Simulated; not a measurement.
trans-FeH2(CO)4 (C4H2FeO4). The state is a singlet with charge 0. Geometry B3LYP-D4/def2-SVP, basis def2-TZVP.

```
run  HOMO (eV)  LUMO (eV)
  A     -10.77       2.25
  B      -6.71      -2.03
  C      -6.80      -2.12
  D      -7.06      -2.01
  E      -8.28      -1.10
```

No other spin state of charge 0 was run. Another isomer (singlet) lies 0.34 eV lower at PBE0-D4/def2-TZVP; other spin states weren't run for this one.

Task: The runs used HF, PBE, PBE0, r2SCAN, revPBE. Estimate which is which.

Result: A HF (100 % exact exchange); B revPBE (0 % exact exchange); C PBE (0 % exact exchange); D r2SCAN (0 % exact exchange); E PBE0 (25 % exact exchange). Exact exchange lowers occupied and raises empty levels; among semilocal functionals meta-GGAs tend to open the gap a little, and such runs are hard to tell apart. The gap grows from 4.68 eV (revPBE) to 13.03 eV (HF).

Run times: 5 timed runs behind this (inputs of 11 atoms) needed 4.2 to 10 s of wall time each (median 7 s), on 4 threads of Arm Neoverse V1. Among them: PBE0-D4/def2-TZVP single point, 10 s. The hosts were shared, and the program was a development build.
